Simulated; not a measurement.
All-electron atom: the scandium ion Sc2+ in [Ar] 3d1. Method: non-relativistic Kohn-Sham, PBEsol, spin-unpolarised, spherical densities, point nucleus; computed with a radial shooting solver on a logarithmic mesh with Libxc functionals.

Local quantities along the radius. ELF = 1/(1 + alpha^2) is the electron localisation function; alpha = (tau - tau_W)/tau_unif compares the Pauli kinetic energy density with that of the uniform gas; -r V(r) is the screened charge that the Kohn-Sham potential presents (atomic units); s = |grad rho|/(2 (3 pi^2)^(1/3) rho^(4/3)) is the reduced gradient; r v_xc is r times the local exchange-correlation potential (hartree bohr).

| r (bohr) | ELF | alpha | -r V(r) | s | r v_xc |
|---|---|---|---|---|---|
| 0.002688 | 1.000 | 0.01289 | 20.84 | 0.3844 | -0.06574 |
| 0.003444 | 1.000 | 0.01345 | 20.79 | 0.3884 | -0.07846 |
| 0.004413 | 1.000 | 0.01421 | 20.72 | 0.3936 | -0.09436 |
| 0.005656 | 1.000 | 0.01524 | 20.64 | 0.4004 | -0.1141 |
| 0.007247 | 1.000 | 0.01668 | 20.53 | 0.4092 | -0.1384 |
| 0.009287 | 1.000 | 0.01874 | 20.39 | 0.4207 | -0.1679 |
| 0.0119 | 1.000 | 0.02175 | 20.21 | 0.4358 | -0.2031 |
| 0.01525 | 0.999 | 0.02635 | 19.98 | 0.4557 | -0.2444 |
| 0.01954 | 0.999 | 0.03371 | 19.69 | 0.4823 | -0.2912 |
| 0.02504 | 0.998 | 0.04625 | 19.34 | 0.5178 | -0.3424 |
| 0.03209 | 0.995 | 0.06931 | 18.89 | 0.5655 | -0.3950 |
| 0.04113 | 0.987 | 0.1158 | 18.36 | 0.6284 | -0.4446 |
| 0.0527 | 0.954 | 0.2189 | 17.71 | 0.7071 | -0.4850 |
| 0.06753 | 0.823 | 0.4634 | 16.95 | 0.7862 | -0.5104 |
| 0.08654 | 0.503 | 0.9944 | 16.06 | 0.8012 | -0.5201 |
| 0.1109 | 0.275 | 1.626 | 15.03 | 0.6372 | -0.5285 |
| 0.1421 | 0.323 | 1.449 | 13.92 | 0.3769 | -0.5906 |
| 0.1821 | 0.594 | 0.8263 | 12.73 | 0.2959 | -0.7117 |
| 0.2334 | 0.801 | 0.4985 | 11.45 | 0.3883 | -0.8175 |
| 0.2991 | 0.848 | 0.4236 | 10.13 | 0.5718 | -0.8630 |
| 0.3832 | 0.710 | 0.6394 | 8.831 | 0.8325 | -0.8184 |
| 0.4872 | 0.231 | 1.825 | 7.579 | 0.9692 | -0.7060 |
| 0.6243 | 0.143 | 2.444 | 6.377 | 0.4253 | -0.6855 |
| 0.8 | 0.610 | 0.7993 | 5.359 | 0.2409 | -0.8654 |
| 1.025 | 0.846 | 0.4262 | 4.398 | 0.4576 | -0.9758 |
| 1.314 | 0.824 | 0.4625 | 3.614 | 0.7685 | -0.9580 |
| 1.684 | 0.620 | 0.7830 | 3.053 | 1.249 | -0.8129 |
| 2.157 | 0.203 | 1.978 | 2.663 | 2.083 | -0.5925 |
| 2.765 | 0.023 | 6.552 | 2.453 | 3.463 | -0.4358 |
| 3.543 | 0.003 | 19.72 | 2.340 | 5.723 | -0.3368 |
| 4.54 | 0.000 | 52.58 | 2.238 | 10.94 | -0.2372 |
| 5.818 | 0.000 | 189.9 | 2.131 | 27.00 | -0.1307 |

On this mesh the ELF has minima near r = 0.13, 0.55 bohr, which separate the shells, and maxima near 0.30 (0.85), 1.2 (0.85).

Time and hardware: the calculation behind this took 0.06 s (wall time) on one thread (processor not recorded).
